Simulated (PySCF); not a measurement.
Choosing a molecule for a target property.

Each SMILES stands for a single optimised conformer of the isolated species, non-relativistic unless stated. Electronic properties by PySCF.

Dipoles, sizes and rotational constants follow the conformer. The torsions of the flexible species, by atom-mapped SMILES:
- `[CH2:1]=[CH:2][C:3](=[O:4])[SiH3:5]`: C1–C2–C3–O4 -174°
- `[CH3:1][C:2](=[O:3])[c:4]1[o:5][cH:6][c:7]([CH3:8])[p:9]1`: C1–C2–C4–O5 0°
- `[CH:1]#[C:2][CH2:3][NH:4][CH2:5][SiH2:6][C:7]#[N:8]`: C2–C3–N4–C5 -78°, C3–N4–C5–Si6 65°, N4–C5–Si6–C7 44°
- `[CH3:1][Si:2]([CH3:3])([CH3:4])[PH2:5]`: H–P5–Si2–C1 46°, H–P5–Si2–C1 -46°
- `[N:1]#[C:2][CH2:3][CH2:4][C@H:5]([SiH3:6])[C:7]#[N:8]`: C2–C3–C4–C5 64°, C3–C4–C5–Si6 -175°
- `[CH3:1][CH2:2][PH2+:3][c:4]1[cH:5][cH:6][o:7][cH:8]1`: C1–C2–P3–C4 -58°, C2–P3–C4–C5 -55°
- `[CH3:1][P+:2]([CH3:3])([CH3:4])[PH2:5]`: H–P5–P2–C1 46°, H–P5–P2–C1 -47°
- `[CH:1]#[C:2][SiH2:3][O:4][SiH2:5][CH2:6][Cl:7]`: C2–Si3–O4–Si5 39°, Si3–O4–Si5–C6 -18°, O4–Si5–C6–Cl7 64°

(1) Wanted: dipole moment above 3.5 D (PBE0/def2-SVPD) and static isotropic polarisability above 63 au (PBE0/def2-SVPD), at GFN2-xTB geometries. Which candidate meets both?
A. `CC(=O)c1occ(C)p1`
B. `C#CCNC[SiH2]C#N`
C. `O=C(C=C)[SiH3]`
D. `c1[nH]c(C)nc1`

(2) Wanted: smallest rotational constant between 1.5 GHz and 2.4 GHz (GFN2-xTB) and electronic spatial extent ⟨r²⟩ about the centre of nuclear charge below 700 bohr² (PBE0/def2-SVPD), at GFN2-xTB geometries. Which candidate meets both?
A. `C#CCNC[SiH2]C#N`
B. `CC(=O)c1occ(C)p1`
C. `[Si](C)(C)(P)C`
D. `C=CC(=O)[SiH3]`
E. `N#CCC[C@H]([SiH3])C#N`
F. `CC[PH2+]c1ccoc1`
G. `Cc1ncc[nH]1`

(3) Wanted: lowest triplet excitation (Tamm–Dancoff) between 4 eV and 4.7 eV (TDA PBE0/def2-SVPD) and lowest singlet excitation below 7 eV (TDDFT PBE0/def2-SVPD), at GFN2-xTB geometries. Which candidate meets both?
A. `N#CCC[C@H]([SiH3])C#N`
B. `C=CC(=O)[SiH3]`
C. `C[Si](C)(C)P`
D. `C[P+](C)(C)P`
E. `CC(=O)C1=PC(C)=CO1`
F. `C#CCNC[SiH2]C#N`
G. `Cc1ncc[nH]1`

(4) Wanted: HOMO energy below -10 eV (PBE0/def2-SVPD) and HOMO–LUMO gap above 6.6 eV (PBE0/def2-SVPD), at GFN2-xTB geometries. Which candidate meets both?
A. `C#C[SiH2]O[SiH2]CCl`
B. `C#CCNC[SiH2]C#N`
C. `C([C@H](CCC#N)[SiH3])#N`
D. `Cc1ncc[nH]1`
E. `C[P+](C)(C)P`
F. `C=CC(=O)[SiH3]`

## Answers

(1) A. Computed values:
```
         species  dipole moment  static isotropic polarisability
  O=C(C=C)[SiH3]         3.08 D                          67.8 au
 C#CCNC[SiH2]C#N         3.42 D                          92.6 au
   c1[nH]c(C)nc1         3.62 D                          59.0 au
CC(=O)c1occ(C)p1         4.44 D                         102.5 au
```

(2) D. Computed values:
| species | smallest rotational constant | electronic spatial extent ⟨r²⟩ about the centre of nuclear charge |
| --- | --- | --- |
| CC(=O)c1occ(C)p1 | 0.753 GHz | 1493 bohr² |
| N#CCC[C@H]([SiH3])C#N | 0.864 GHz | 1377 bohr² |
| CC[PH2+]c1ccoc1 | 0.965 GHz | 1283 bohr² |
| C#CCNC[SiH2]C#N | 1.098 GHz | 1167 bohr² |
| [Si](C)(C)(P)C | 1.946 GHz | 852 bohr² |
| C=CC(=O)[SiH3] | 2.105 GHz | 589 bohr² |
| Cc1ncc[nH]1 | 2.648 GHz | 491 bohr² |

(3) G. Computed values:
```csv
species,lowest triplet excitation (Tamm–Dancoff),lowest singlet excitation
C=CC(=O)[SiH3],2.36 eV,2.96 eV
CC(=O)C1=PC(C)=CO1,2.56 eV,3.44 eV
Cc1ncc[nH]1,4.45 eV,5.80 eV
C#CCNC[SiH2]C#N,4.91 eV,5.20 eV
C[P+](C)(C)P,5.36 eV,6.85 eV
C[Si](C)(C)P,5.68 eV,6.41 eV
N#CCC[C@H]([SiH3])C#N,6.29 eV,7.38 eV
```

(4) E. Computed values:
| species | HOMO energy | HOMO–LUMO gap |
| --- | --- | --- |
| C[P+](C)(C)P | -12.82 eV | 7.96 eV |
| C([C@H](CCC#N)[SiH3])#N | -9.01 eV | 8.70 eV |
| C#C[SiH2]O[SiH2]CCl | -7.97 eV | 7.34 eV |
| C=CC(=O)[SiH3] | -7.06 eV | 4.92 eV |
| C#CCNC[SiH2]C#N | -6.78 eV | 6.30 eV |
| Cc1ncc[nH]1 | -6.41 eV | 6.96 eV |

Run times: 9 timed runs behind this (TDDFT PBE0/def2-SVPD; inputs of 11 to 18 atoms) took 18 s to 2 min of wall time each (median 53 s), on one thread of various AMD EPYC, Arm Neoverse and Intel Xeon processors (where recorded). Some hosts were shared with other jobs, which can slow a run.
